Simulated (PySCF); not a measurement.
C₃H₆AuN, triplet, at a GFN2-xTB geometry (such geometries of metal compounds can be far from the true shape) (the multiplicity is a formal guess) (core potentials on Au); DF-PBE/def2-SVP (PySCF).

The PySCF input:
```python
from pyscf import gto, scf, dft

mol = gto.Mole()
mol.atom = '''
    Au    0.251495   -0.043214   -0.350652
    C     1.649225    0.484843   -1.841211
    H     2.622420    0.655833   -1.402478
    H     1.328889    1.372556   -2.368331
    H     1.693958   -0.354422   -2.525043
    C    -2.258886   -0.760868    2.472980
    N    -1.476906    0.413124    2.148691
    C    -0.686932    0.606385    1.240851
    H    -3.309935   -0.473525    2.459991
    H    -1.991792   -1.068536    3.483639
    H    -2.093765   -1.592026    1.777189
'''
mol.basis = 'def2-svp'
mol.ecp = {'Au': 'def2-svp'}
mol.charge = 0
mol.spin = 2
mol.verbose = 5
mol.build()

mf = dft.UKS(mol)
mf.xc = 'pbe'
mf = mf.density_fit(auxbasis='def2-universal-jkfit')
mf.kernel()
mf.analyze()
```

Output, abridged:

```
PySCF version 2.14.0

[INPUT] verbose = 5
[INPUT] max_memory = 4000
[INPUT] num. atoms = 11
[INPUT] num. electrons = 50
[INPUT] charge = 0
[INPUT] spin (= nelec alpha-beta = 2S) = 2
[INPUT] symmetry False subgroup None
[INPUT] Mole.unit = angstrom
[INPUT] Symbol           X                Y                Z      unit          X                Y                Z       unit  Magmom
[...]
[INPUT] ---------------- BASIS SET ----------------
[INPUT] l, kappa, [nprim/nctr], expnt,             c_1 c_2 ...
[INPUT] C
[...]
                                186.29004992      0.040638409211
                                42.251176346      0.18025593888
                                11.676557932      0.46315121755
                                3.5930506482      0.44087173314
[...]
                                2.0103545142      0.21117025112
                                0.54771004707     0.51328172114
[...]
[INPUT] Au
[...]
                                12.193477         0.79105526778
[...]
                                7.335326          -0.72681584494
                                1.6575296365      0.57315511417
                                0.78159310216     0.49579068859
[...]
                                3.568257          0.40197233762
                                1.234575713       0.46001988624
                                0.48190232338     0.461521309579
[...]
[INPUT] H
[...]
                                1.9622572         0.13796524
                                0.44453796        0.47831935
[...]
[INPUT] N
[...]
                                257.64812677      -0.040221581118
                                58.458245853      -0.1793114499
                                16.198367905      -0.46376317823
                                5.0052600809      -0.44171422662
[...]
                                2.9257372874      -0.21807045028
                                0.79927750754     -0.51294466049
[...]
nuclear repulsion = 206.361155873762
number of shells = 54
number of NR pGTOs = 195
number of NR cGTOs = 118
basis = def2-svp
ecp = {'Au': 'def2-svp'}

******** <class 'pyscf.df.df_jk.DFUKS'> ********
method = DFUKS
initial guess = minao
damping factor = 0
level_shift factor = 0
DIIS = <class 'pyscf.scf.diis.CDIIS'>
diis_start_cycle = 1
diis_space = 8
diis_damp = 0
SCF conv_tol = 1e-09
SCF conv_tol_grad = None
SCF max_cycles = 50
direct_scf = False
number electrons alpha = 26  beta = 24
XC library pyscf.dft.libxc version 7.1.2
    S. Lehtola, C. Steigemann, M. J. T. Oliveira, and M. A. L. Marques,  SoftwareX 7, 1–5 (2018)
XC functionals = pbe
    J. P. Perdew, K. Burke, and M. Ernzerhof,  Phys. Rev. Lett. 77, 3865 (1996)
    J. P. Perdew, K. Burke, and M. Ernzerhof,  Phys. Rev. Lett. 78, 1396 (1997)
    J. P. Perdew, K. Burke, and M. Ernzerhof,  Phys. Rev. Lett. 77, 3865 (1996)
    J. P. Perdew, K. Burke, and M. Ernzerhof,  Phys. Rev. Lett. 78, 1396 (1997)
radial grids:
    Treutler-Ahlrichs [JCP 102, 346 (1995); DOI:10.1063/1.469408] (M4) radial grids

becke partition: Becke, JCP 88, 2547 (1988); DOI:10.1063/1.454033
pruning grids: <function nwchem_prune>
grids dens level: 3
symmetrized grids: False
atomic radii adjust function: <function treutler_atomic_radii_adjust>
small_rho_cutoff = 0
Set gradient conv threshold to 3.16228e-05
Density of valence part of ANO basis will be used as initial guess for Au
atom Au rad-grids = 100, ang-grids = [ 50  50  50  50  50  50  50  50  50  50  50  50  50  50  50  50  50  50
  50  50  50  50  50  50  50  50  50  50  86  86  86  86  86  86  86  86
  86  86  86  86  86  86  86  86 350 350 350 350 350 350 350 350 350 350
 350 434 434 434 434 434 434 434 434 434 434 434 434 434 434 434 434 434
 434 434 434 434 434 434 350 350 350 350 350 350 350 350 350 350 350 350
 350 350 350 350 350 350 350 350 350 350]
atom C rad-grids = 75, ang-grids = [ 50  50  50  50  50  50  50  50  50  50  50  50  50  50  50  50  50  50
[...]
converged SCF energy = -307.976805540515  <S^2> = 2.0054646  2S+1 = 3.0036409
Total Energy =                        -307.976805540515159
[...]
spin_pop of  0 Au 5pz       0.01883
spin_pop of  0 Au 6px       0.00961
spin_pop of  0 Au 6py       0.01653
spin_pop of  0 Au 6pz       0.01103
spin_pop of  0 Au 7px       0.00061
spin_pop of  0 Au 7py       0.00752
spin_pop of  0 Au 7pz       0.00146
spin_pop of  0 Au 5dxy      0.00824
spin_pop of  0 Au 5dyz      0.00169
spin_pop of  0 Au 5dz^2     0.01165
spin_pop of  0 Au 5dxz      0.06955
spin_pop of  0 Au 5dx2-y2    0.15700
spin_pop of  0 Au 6dxy      0.00519
spin_pop of  0 Au 6dyz      0.00365
spin_pop of  0 Au 6dz^2     0.00662
spin_pop of  0 Au 6dxz      0.02671
spin_pop of  0 Au 6dx2-y2    0.05247
spin_pop of  0 Au 5f-3      0.00010
spin_pop of  0 Au 5f-2      0.00014
spin_pop of  0 Au 5f-1      0.00006
spin_pop of  0 Au 5f+0      0.00016
spin_pop of  0 Au 5f+1      0.00017
spin_pop of  0 Au 5f+2      0.00005
spin_pop of  0 Au 5f+3      0.00005
spin_pop of  1 C 1s       -0.00000
spin_pop of  1 C 2s        0.03684
spin_pop of  1 C 3s        0.00374
spin_pop of  1 C 2px       0.15652
spin_pop of  1 C 2py       0.01691
spin_pop of  1 C 2pz       0.20060
spin_pop of  1 C 3px       0.00685
spin_pop of  1 C 3py       0.00895
spin_pop of  1 C 3pz       0.00586
spin_pop of  1 C 3dxy      0.00061
spin_pop of  1 C 3dyz      0.00019
spin_pop of  1 C 3dz^2     0.00050
spin_pop of  1 C 3dxz      0.00013
spin_pop of  1 C 3dx2-y2    0.00006
spin_pop of  2 H 1s       -0.00908
spin_pop of  2 H 2s        0.00100
spin_pop of  2 H 2px       0.00008
spin_pop of  2 H 2py       0.00023
spin_pop of  2 H 2pz       0.00005
spin_pop of  3 H 1s       -0.00931
spin_pop of  3 H 2s        0.00106
spin_pop of  3 H 2px       0.00020
spin_pop of  3 H 2py       0.00004
spin_pop of  3 H 2pz       0.00019
spin_pop of  4 H 1s        0.00643
spin_pop of  4 H 2s        0.00275
spin_pop of  4 H 2px       0.00028
spin_pop of  4 H 2py       0.00046
spin_pop of  4 H 2pz       0.00010
spin_pop of  5 C 1s       -0.00000
spin_pop of  5 C 2s        0.01708
spin_pop of  5 C 3s        0.00015
spin_pop of  5 C 2px       0.01658
spin_pop of  5 C 2py       0.01315
spin_pop of  5 C 2pz       0.00869
spin_pop of  5 C 3px       0.00038
spin_pop of  5 C 3py       0.00089
spin_pop of  5 C 3pz       0.00040
spin_pop of  5 C 3dxy      0.00003
spin_pop of  5 C 3dyz     -0.00003
spin_pop of  5 C 3dz^2    -0.00001
spin_pop of  5 C 3dxz      0.00002
spin_pop of  5 C 3dx2-y2   -0.00004
spin_pop of  6 N 1s       -0.00000
spin_pop of  6 N 2s        0.03224
spin_pop of  6 N 3s       -0.00004
spin_pop of  6 N 2px      -0.00700
spin_pop of  6 N 2py       0.08667
spin_pop of  6 N 2pz       0.07880
spin_pop of  6 N 3px       0.00061
spin_pop of  6 N 3py       0.00206
spin_pop of  6 N 3pz       0.00182
spin_pop of  6 N 3dxy      0.00007
spin_pop of  6 N 3dyz     -0.00014
spin_pop of  6 N 3dz^2     0.00002
spin_pop of  6 N 3dxz      0.00022
spin_pop of  6 N 3dx2-y2    0.00001
spin_pop of  7 C 1s       -0.00000
spin_pop of  7 C 2s        0.15269
spin_pop of  7 C 3s        0.02109
spin_pop of  7 C 2px       0.08506
spin_pop of  7 C 2py       0.39752
spin_pop of  7 C 2pz       0.04851
spin_pop of  7 C 3px       0.00923
spin_pop of  7 C 3py       0.01753
spin_pop of  7 C 3pz       0.00377
spin_pop of  7 C 3dxy     -0.00009
spin_pop of  7 C 3dyz      0.00122
spin_pop of  7 C 3dz^2    -0.00010
spin_pop of  7 C 3dxz      0.00052
spin_pop of  7 C 3dx2-y2    0.00032
spin_pop of  8 H 1s       -0.00315
spin_pop of  8 H 2s        0.00040
spin_pop of  8 H 2px       0.00000
spin_pop of  8 H 2py      -0.00000
spin_pop of  8 H 2pz       0.00000
spin_pop of  9 H 1s       -0.00311
spin_pop of  9 H 2s        0.00039
spin_pop of  9 H 2px       0.00000
spin_pop of  9 H 2py       0.00000
spin_pop of  9 H 2pz      -0.00000
spin_pop of  10 H 1s        0.02625
spin_pop of  10 H 2s        0.00709
spin_pop of  10 H 2px       0.00000
spin_pop of  10 H 2py       0.00002
spin_pop of  10 H 2pz      -0.00001
In total            26.00000 | 24.00000
Dipole moment(X, Y, Z, Debye): -0.16122, -1.15979, -0.47141
```
